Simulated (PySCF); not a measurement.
F2Sn (SMILES [F][Sn][F]), singlet, geometry from GFN2-xTB (such geometries of metal compounds can be far from the true shape) (core potentials on Sn). Base run: PySCF with DF-R2SCAN/def2-TZVPD.

PySCF was given this input:
```python
from pyscf import gto, scf, dft
import numpy

mol = gto.M(
    atom='''
Sn    0.01449829   -0.00777246    0.34340333
F     0.74067978    1.44200224   -0.95472046
F    -0.82122585   -1.39882190   -0.95307583
''',
    basis='def2-tzvpd',
    ecp={'Sn': 'def2-tzvpd'},
    verbose=4,
)
print('smallest overlap eigenvalue', numpy.linalg.eigvalsh(mol.intor('int1e_ovlp'))[0])

mf = dft.RKS(mol)
mf.xc = 'r2scan'
mf = mf.density_fit(auxbasis='def2-universal-jkfit')
mf.kernel()
mf.analyze()
```

The base run was repeated with changes; each row names its change, and settings that it needs were set with it.

| change | ΔE vs base (mEh) | basis functions | orbitals kept | dipole (D) | SCF cycles | outcome |
|---|---|---|---|---|---|---|
| base | 0.000 | 136 | 136 | 4.27 | 11 | converged |
| cart = on | -1.377 | 158 | 158 | 4.27 | 11 | converged |
| remove_linear_dep_ threshold = 1e-8 | 0.000 | 136 | 136 | 4.27 | 11 | converged |
| remove_linear_dep_ threshold = 1e-6 | 0.000 | 136 | 136 | 4.27 | 11 | converged |
| remove_linear_dep_ threshold = 1e-4 | 0.000 | 136 | 136 | 4.27 | 11 | converged |
| remove_linear_dep_ threshold = 1e-2 | - | 136 | - | - | 50 | not converged |
| remove_linear_dep_ threshold = 1e-5 | 0.000 | 136 | 136 | 4.27 | 11 | converged |
| remove_linear_dep_ threshold = 1e-3 | 0.000 | 136 | 136 | 4.27 | 11 | converged |
